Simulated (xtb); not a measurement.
xtb input (GFN2-xTB):

```bash
xtb mol.xyz --gfn 2 --ohess tight --chrg 0 --uhf 1
```
mol.xyz:
```
9

C      0.09652771    -1.33565722     0.07284999
C      1.23898851    -0.58959093     0.10786279
N      1.10225359     0.77652377     0.05359044
C     -0.09108575     1.25974169     0.00410194
N     -1.25212624     0.55882130    -0.14503601
C     -1.15900268    -0.83166693    -0.05540148
H      2.23687479    -0.97584403     0.22365713
H     -0.24272426     2.32388725    -0.08704900
H     -1.99953552    -1.40524602    -0.16836816
```

Output:

```
           -------------------------------------------------
          |                Calculation Setup                |
           -------------------------------------------------

           -------------------------------------------------
          |                 G F N 2 - x T B                 |
           -------------------------------------------------

        Reference                      10.1021/acs.jctc.8b01176
      * Hamiltonian:
        H0-scaling (s, p, d)           1.850000    2.230000    2.230000
        zeta-weighting                 0.500000
      * Dispersion:
        s8                             2.700000
        a1                             0.520000
        a2                             5.000000
        s9                             5.000000
      * Repulsion:
        kExp                           1.500000    1.000000
        rExp                           1.000000
      * Coulomb:
        alpha                          2.000000
        third order                    shell-resolved
        anisotropic                    true
        a3                             3.000000
        a5                             4.000000
        cn-shift                       1.200000
        cn-exp                         4.000000
        max-rad                        5.000000

          ...................................................
          :                      SETUP                      :
          :.................................................:
          :  # basis functions                  27          :
          :  # atomic orbitals                  27          :
          :  # shells                           15          :
          :  # electrons                        29          :
          :  max. iterations                   250          :
          :  Hamiltonian                  GFN2-xTB          :
          :  restarted?                      false          :
          :  GBSA solvation                  false          :
          :  PC potential                    false          :
          :  electronic temp.          300.0000000     K    :
          :  accuracy                    1.0000000          :
          :  -> integral cutoff          0.2500000E+02      :
          :  -> integral neglect         0.1000000E-07      :
          :  -> SCF convergence          0.1000000E-05 Eh   :
          :  -> wf. convergence          0.1000000E-03 e    :
          :  Broyden damping             0.4000000          :
          :  net charge                          0          :
          :  unpaired electrons                  1          :
          ...................................................

 iter      E             dE          RMSdq      gap      omega  full diag
   1    -16.0167874 -0.160168E+02  0.572E+00    1.87       0.0  T
   2    -16.0353359 -0.185485E-01  0.401E+00    1.18       1.0  T
   3    -16.0303201  0.501579E-02  0.191E+00    1.69       1.0  T
   4    -16.0430655 -0.127454E-01  0.682E-01    1.10       1.0  T
   5    -16.0487410 -0.567554E-02  0.159E-01    1.32       1.0  T
   6    -16.0487842 -0.431380E-04  0.522E-02    1.31       1.0  T
[...]
 * 9 selected distances

     #   Z          #   Z                                           value/Å
     1   6 C        2   6 C                                       1.3693440
     2   6 C        3   7 N                                       1.3325235
     3   7 N        4   6 C                                       1.3167705
     4   6 C        5   7 N                                       1.3167791
     1   6 C        6   6 C                                       1.3694583 (max)
     5   7 N        6   6 C                                       1.3324279
     2   6 C        7   1 H                                       1.0807872
     4   6 C        8   1 H                                       1.0833408
     6   6 C        9   1 H                                       1.0807001 (min)

 * 3 distinct bonds (by element types)

   Z      Z             #   av. dist./Å        max./Å        min./Å
   1 H    6 C           3     1.0816094     1.0833408     1.0807001
   6 C    6 C           2     1.3694012     1.3694583     1.3693440
   6 C    7 N           4     1.3246252     1.3325235     1.3167705

           -------------------------------------------------
          |               Frequency Printout                |
           -------------------------------------------------
 projected vibrational frequencies (cm⁻¹)
eigval :       -0.00    -0.00    -0.00    -0.00     0.00     0.00
eigval :      304.06   336.78   502.96   644.41   667.32   795.08
eigval :      901.19   909.98   980.19  1108.80  1113.12  1140.08
eigval :     1208.35  1231.06  1355.48  1394.73  1455.05  1568.31
eigval :     3048.72  3063.14  3065.06
 reduced masses (amu)
   1: 11.47   2: 12.39   3: 12.23   4: 11.69   5: 11.88   6: 11.41   7: 11.05   8:  9.73
   9: 12.54  10: 11.90  11:  9.40  12:  4.78  13:  4.77  14:  4.28  15: 12.32  16:  9.21
  17:  7.74  18:  6.17  19:  5.26  20:  7.17  21:  9.49  22: 10.30  23: 12.51  24: 12.12
  25:  1.78  26:  1.82  27:  1.82
 IR intensities (km·mol⁻¹)
   1:  0.08   2:  0.04   3:  0.02   4:  0.06   5:  0.07   6:  0.15   7:  0.00   8:  0.23
   9: 43.50  10: 21.65  11: 27.28  12:  0.27  13:  0.65  14:  0.06  15:  8.14  16:  0.01
  17:  5.10  18: 13.84  19:  3.86  20:  2.18  21:  0.65  22:  7.01  23: 45.71  24: 90.36
  25:  5.01  26: 19.16  27:  9.07
 Raman intensities (Ä⁴*amu⁻¹)
   1:  0.00   2:  0.00   3:  0.00   4:  0.00   5:  0.00   6:  0.00   7:  0.00   8:  0.00
   9:  0.00  10:  0.00  11:  0.00  12:  0.00  13:  0.00  14:  0.00  15:  0.00  16:  0.00
  17:  0.00  18:  0.00  19:  0.00  20:  0.00  21:  0.00  22:  0.00  23:  0.00  24:  0.00
  25:  0.00  26:  0.00  27:  0.00
 output can be read by thermo (or use thermo option).
 writing <g98.out> molden fake output.
 recommended (thermochemical) frequency scaling factor: 1.0
           -------------------------------------------------
          |             Thermodynamic Functions             |
           -------------------------------------------------

c2v symmetry found (for desy threshold:  0.10E+00) used in thermo

          ...................................................
          :                      SETUP                      :
          :.................................................:
          :  # frequencies                          21      :
          :  # imaginary freq.                       0      :
          :  linear?                             false      :
          :  only rotor calc.                    false      :
          :  symmetry                              c2v      :
          :  rotational number                       2      :
          :  scaling factor                  1.0000000      :
          :  rotor cutoff                   50.0000000 cm⁻¹ :
          :  imag. cutoff                  -20.0000000 cm⁻¹ :
          :.................................................:

    mode    ω/cm⁻¹     T·S(HO)/kcal·mol⁻¹    T·S(FR)/kcal·mol⁻¹   T·S(vib)
Note: The following floating-point exceptions are signalling: IEEE_UNDERFLOW_FLAG IEEE_DENORMAL
normal termination of xtb
   ------------------------------------------------------------------------
   ------------------------------------------------------------------------

   temp. (K)  partition function   enthalpy   heat capacity  entropy
                                   cal/mol     cal/K/mol   cal/K/mol   J/K/mol
 298.15  VIB   2.09                 1021.817      9.938      4.897
         ROT  0.364E+05              888.752      2.981     23.854
         INT  0.763E+05             1910.570     12.919     28.751
         TR   0.680E+27             1481.254      4.968     39.001
         TOT                        3391.8237    17.8872    67.7521   283.4747

       T/K    H(0)-H(T)+PV         H(T)/Eh          T*S/Eh         G(T)/Eh
   ------------------------------------------------------------------------
    298.15    0.540522E-02    0.664461E-01    0.321912E-01    0.342549E-01
   ------------------------------------------------------------------------

         :::::::::::::::::::::::::::::::::::::::::::::::::::::
         ::                  THERMODYNAMIC                  ::
         :::::::::::::::::::::::::::::::::::::::::::::::::::::
         :: total free energy         -15.785402248649 Eh   ::
         ::.................................................::
         :: total energy              -15.819657197850 Eh   ::
         :: zero point energy           0.061040934463 Eh   ::
         :: G(RRHO) w/o ZPVE           -0.026785985262 Eh   ::
         :: G(RRHO) contrib.            0.034254949201 Eh   ::
         :::::::::::::::::::::::::::::::::::::::::::::::::::::

optimized geometry written to: xtbopt.xyz

           -------------------------------------------------
          | TOTAL ENERGY              -15.819657197850 Eh   |
          | TOTAL ENTHALPY            -15.753211048265 Eh   |
          | TOTAL FREE ENERGY         -15.785402248649 Eh   |
          | GRADIENT NORM               0.000231601989 Eh/α |
          | HOMO-LUMO GAP               1.806559491104 eV   |
           -------------------------------------------------

------------------------------------------------------------------------
------------------------------------------------------------------------
 total:
 SCF:
 ANC optimizer:
 analytical hessian:
```
